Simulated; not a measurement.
Reactions of `B[Se]C=O`.

Computed with an electronic-structure code on PBE0-D4/def2-TZVP structures; ΔE is electronic, products minus reactants. CCSD(T)/CBS is the MP2 limit (def2-TZVPP, def2-QZVPP) plus CCSD(T) − MP2 in def2-TZVPP, frozen cores. This one scheme is used for every species. Double bonds are as drawn, so ΔE can hold a change between cis and trans. For Ge, Se outer-core shells are correlated without core-valence functions, which leaves a few kJ/mol of doubt a bond. Scalar relativity is left out up to krypton. Each species was taken in one conformer, which may not be the lowest.

| reaction | HF/CBS(def2) (kJ/mol) | CCSD/CBS(def2) (kJ/mol) |
| --- | --- | --- |
| `B[Se]C=O` + `CC(O)O` → `B[Se]C(C)O` + `O=CO` | -43 | -45 |
| `B[Se]C=O` + `O/C=C/[SiH3]` → `B[SiH2]/C=C/O` + `O=C[SeH]` | 188 | 138 |
| `B[Se]C=O` + `CCN` → `BNCC` + `O=C[SeH]` | -71 | -64 |
| `B[Se]C=O` + `CC[SiH2]C` → `B[SiH](C)CC` + `O=C[SeH]` | 115 | 120 |
| `B[Se]C=O` + H₂Se → `B[SeH]` + `O=C[SeH]` | -2 | 0 |
| `B[Se]C=O` + ethane → `B[Se]CC` + `C=O` | 31 | 31 |
| `B[Se]C=O` + `SS` → `O=CSS` + `B[SeH]` | -12 | -12 |
| `B[Se]C=O` + `C[SiH2][CH2][GeH3]` → `B[CH2][GeH3]` + `C[SiH2][Se]C=O` | 5 | 10 |
| `B[Se]C=O` + `C[SiH2]OB[SiH3]` → `C[SiH2][Se]C=O` + `BOB[SiH3]` | 5 | 10 |
| `B[Se]C=O` + `N[SiH2][SiH3]` → `BN[SiH2][SiH3]` + `O=C[SeH]` | -57 | -47 |

(1) Give the CCSD(T)/CBS values in the same order. (Best estimate.)

Largest T1 diagnostic: 0.017, for `O=CSS`.

Answers

(1) The calculation gave: -46, 130, -62, 123, 1, 34, -14, 11, 11, -45 kJ/mol.

Wall times of runs on species here (3 to 16 atoms): PBE0-D4/def2-TZVPP single point (25 runs), 0.35 to 7.5 s each on 2 to 4 threads, plus one NVIDIA H100 GPU for one of the runs; CCSD(T)/def2-TZVPP single point (25 runs), 1 s to 10 min each on 2 to 4 threads, plus one NVIDIA H100 GPU for 2 of the runs. They ran on various AMD EPYC, Arm Neoverse and Intel Xeon processors (where recorded). Some hosts and some GPUs were shared, and the program was a development build.
